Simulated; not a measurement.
All-electron atom: the rhodium ion Rh2+ in [Kr] 4d7. All-electron calculation, Dirac Kohn-Sham, exchange-only PBE, spin-unpolarised, spherical densities, point nucleus; open shells fill j = l - 1/2 first. Program: a radial shooting solver on a logarithmic mesh with Libxc functionals.

Unscreened Slater integrals over Kohn-Sham orbitals (hartree). Large and small components are both included.

integral,value
"F0(4d5/2,4d5/2)",0.62028
"F2(4d5/2,4d5/2)",0.30691
"F4(4d5/2,4d5/2)",0.19959
"F0(4d5/2,4d3/2)",0.62384
"F2(4d5/2,4d3/2)",0.30871
"G2(4d5/2,4d3/2)",0.30858
"G4(4d5/2,4d3/2)",0.20072
"F0(4d5/2,4p3/2)",0.70409
"F2(4d5/2,4p3/2)",0.34285
"G1(4d5/2,4p3/2)",0.42894
"G3(4d5/2,4p3/2)",0.26120
"F0(4d5/2,4p1/2)",0.71104
"G3(4d5/2,4p1/2)",0.25833
"F0(4d3/2,4d3/2)",0.62746
"F2(4d3/2,4d3/2)",0.31059
"F0(4d3/2,4p3/2)",0.70926
"F2(4d3/2,4p3/2)",0.34670
"G1(4d3/2,4p3/2)",0.43498
"G3(4d3/2,4p3/2)",0.26499
"F0(4d3/2,4p1/2)",0.71638
"G1(4d3/2,4p1/2)",0.43118
"F0(4p3/2,4p3/2)",0.82987
"F2(4p3/2,4p3/2)",0.43499
"F0(4p3/2,4p1/2)",0.84141
"G2(4p3/2,4p1/2)",0.43995
"F0(4p1/2,4p1/2)",0.85357

Cost: the calculation behind this took 0.13 s of wall time on one thread (processor not recorded).
